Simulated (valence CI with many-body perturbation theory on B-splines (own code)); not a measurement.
The numbers below are computed, except where a source is named.
**Energy levels of Db LXIV**

Level of theory: relativistic CI+MBPT: six valence electrons over a frozen Dirac-Fock core [Kr], a basis of 7 s, 7 p, 8 d, 6 f, 4 g, 1 h functions for each j, with the one-electron correlation potential Σ1 (screened to all orders), the two-electron term Σ2, the three-electron term Σ3, Breit, model QED; selected single and double excitations, second order for the rest, scaled by the run's own slope (own B-spline code, finite nucleus).

No measured spectrum was set against this ion. As an estimate, large intervals hold to a few tenths of a per cent, small ones and those within an open d or f shell to about a per cent. Among the levels kept, up to 610 cm⁻¹ of a level comes from second order outside the variational space, and about a tenth of that is noise between levels of different J, which matters for small intervals. The list stops below the first excitations out of the core. Only levels of the ground parity were solved; by the run's estimate the other parity begins above the list, which can be wrong where configurations are misplaced.

Levels 1 to 23 of 23, with energies above the lowest level, (4d3/2^4 4d5/2^2) J=4. "Leading %" is the weight of the configuration and term that name the level; weights of strongly mixed levels are sums over their largest components and can fall short, and the name can then belong to a minority configuration. In the jj column 3d3/2^4 stands for four electrons in 3d with j = 3/2.

| No. | Configuration | Term | J | E (eV) | Leading % | g | Leading jj |
| --- | --- | --- | --- | --- | --- | --- | --- |
| 1 | 4d6 | 3F | 4 | 0.00 | 43 | 1.208 | 4d3/2^4 4d5/2^2 (99 %) |
| 2 | 4d6 | 3P | 2 | 5.00 | 35 | 1.219 | 4d3/2^4 4d5/2^2 (99 %) |
| 3 | 4d6 | 3P | 0 | 17.87 | 59 |  | 4d3/2^4 4d5/2^2 (98 %) |
| 4 | 4d6 | 5D | 3 | 107.26 | 53 | 1.303 | 4d3/2^3 4d5/2^3 (99 %) |
| 5 | 4d6 | 5D | 4 | 107.53 | 46 | 1.187 | 4d3/2^3 4d5/2^3 (99 %) |
| 6 | 4d6 | 5D | 1 | 110.42 | 39 | 1.200 | 4d3/2^3 4d5/2^3 (99 %) |
| 7 | 4d6 | 3G | 5 | 112.87 | 63 | 1.128 | 4d3/2^3 4d5/2^3 (100 %) |
| 8 | 4d6 | 3H | 6 | 113.24 | 62 | 1.094 | 4d3/2^3 4d5/2^3 (100 %) |
| 9 | 4d6 | 3F | 2 | 117.23 | 46 | 1.010 | 4d3/2^3 4d5/2^3 (99 %) |
| 10 | 4d6 | 3D | 3 | 118.38 | 34 | 1.069 | 4d3/2^3 4d5/2^3 (99 %) |
| 11 | 4d6 | 3P | 0 | 123.05 | 52 |  | 4d3/2^3 4d5/2^3 (98 %) |
| 12 | 4d6 | 3P | 1 | 127.16 | 75 | 1.293 | 4d3/2^3 4d5/2^3 (99 %) |
| 13 | 4d6 | 1G | 4 | 127.56 | 50 | 1.051 | 4d3/2^3 4d5/2^3 (99 %) |
| 14 | 4d6 | 3F | 3 | 128.09 | 58 | 1.055 | 4d3/2^3 4d5/2^3 (99 %) |
| 15 | 4d6 | 1D | 2 | 128.34 | 31 | 1.117 | 4d3/2^3 4d5/2^3 (98 %) |
| 16 | 4d6 | 5D | 2 | 217.92 | 66 | 1.413 | 4d3/2^2 4d5/2^4 (99 %) |
| 17 | 4d6 | 5D | 0 | 219.43 | 67 |  | 4d3/2^2 4d5/2^4 (99 %) |
| 18 | 4d6 | 3H | 4 | 221.71 | 42 | 1.108 | 4d3/2^2 4d5/2^4 (99 %) |
| 19 | 4d6 | 5D | 3 | 223.07 | 38 | 1.200 | 4d3/2^2 4d5/2^4 (99 %) |
| 20 | 4d6 | 3H | 5 | 224.76 | 63 | 1.085 | 4d3/2^2 4d5/2^4 (100 %) |
| 21 | 4d6 | 1I | 6 | 227.08 | 62 | 1.052 | 4d3/2^2 4d5/2^4 (100 %) |
| 22 | 4d6 | 3F | 3 | 228.94 | 43 | 0.995 | 4d3/2^2 4d5/2^4 (99 %) |
| 23 | 4d6 | 3D | 1 | 229.07 | 51 | 0.976 | 4d3/2^2 4d5/2^4 (99 %) |

The ionisation energy to 4d5 2D_5/2 of the next ion comes out as 4327.2 eV (NIST: 4326 ± 19 eV (theoretical)). All 23 levels together are meant to be complete up to 230.09 eV.

Cost: the calculation behind this took 16 min on one thread of Intel Xeon at 2.3 GHz. The host was shared with other jobs, which can slow a run.
